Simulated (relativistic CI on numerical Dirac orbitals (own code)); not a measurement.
# What each ingredient does to the levels of At⁵⁸⁺

Base calculation: Dirac-Coulomb-Breit CI, separate exchange-only KLI orbitals for each configuration, model QED (radiative potential, 1s self-energy scaled to tabulated hydrogen-like ionisation energies), unscaled Slater integrals.

CI space (outside the closed core [Ne]): 3s²3p⁶3d⁹, 3s²3p⁵3d¹⁰, 3s3p⁶3d¹⁰, 3s²3p⁶3d⁸4s, 3s²3p⁶3d⁸4p, 3s²3p⁴3d¹⁰4s, 3s²3p⁶3d⁸4d, 3s²3p⁴3d¹⁰4p, 3s²3p⁵3d⁹4s, 3s²3p⁶3d⁸4f, 3s²3p⁴3d¹⁰4d, 3s²3p⁵3d⁹4p, 3s3p⁵3d¹⁰4s, 3s²3p⁶3d⁷4s², 3s3p⁵3d¹⁰4p, 3s²3p⁵3d⁹4d. Levels of other configurations are missing.

Variants: (1) valence Slater integrals scaled by 0.9; (2) configuration mixing switched off. Shifts of the energy above 3s²3p⁶3d⁹ ²D5/2, in eV, for the lowest level and the first level of each name with at least 55 % of one term (blank where a level changes its place among those of its configuration and J or its character, or is not in the variant):

| Level | Base | Δ(1) | Δ(2) |
| --- | --- | --- | --- |
| 3s²3p⁶3d⁹ ²D5/2 | 0.00 | 0.00 | 0.00 |
| 3s²3p⁶3d⁹ ²D3/2 | 130.24 | -0.02 | -0.05 |
| 3s²3p⁵3d¹⁰ ²P°3/2 | 593.73 | +0.17 | +0.98 |
| 3s²3p⁵3d¹⁰ ²P°1/2 | 1213.39 | +0.26 | +1.26 |
| 3s3p⁶3d¹⁰ ²S1/2 | 1515.28 | +0.03 | +0.05 |
| 3s²3p⁶3d⁸4s ⁴F9/2 | 2286.11 | +1.00 | +0.29 |
| 3s²3p⁶3d⁸4s ²F7/2 | 2289.87 | +0.63 | +0.28 |
| 3s²3p⁶3d⁸4s ⁴F7/2 | 2415.53 | +1.19 | +0.21 |
| 3s²3p⁶3d⁸4s ⁴F5/2 | 2416.56 | +1.12 | +0.26 |
| 3s²3p⁶3d⁸4s ²G9/2 | 2433.02 | -0.72 | +0.26 |
| 3s²3p⁶3d⁸4s ²G7/2 | 2433.94 | -0.76 | +0.32 |
| 3s²3p⁶3d⁸4s ²P1/2 | 2436.21 | -0.67 | +0.70 |
| 3s²3p⁶3d⁸4p ²P°1/2 | 2445.70 | -2.04 | +2.14 |
| 3s²3p⁶3d⁸4p ⁴G°7/2 | 2538.59 | +1.27 | +0.18 |

At this charge energies of transitions that change n are usually good to better than 1 %, and those within a shell (Δn = 0) to a few per cent.

Ionisation energy from the two ground configurations alone: base 6122.4 eV. The NIST ASD value (theoretical) is 6122 eV.

LS names give the leading component of a level, which can be under half, so a name can repeat, a term be missing and a line seem to break the LS rules.

Timing: 3 timed runs behind this took 0.77 to 0.8 s of wall time each, on one thread (processor not recorded).
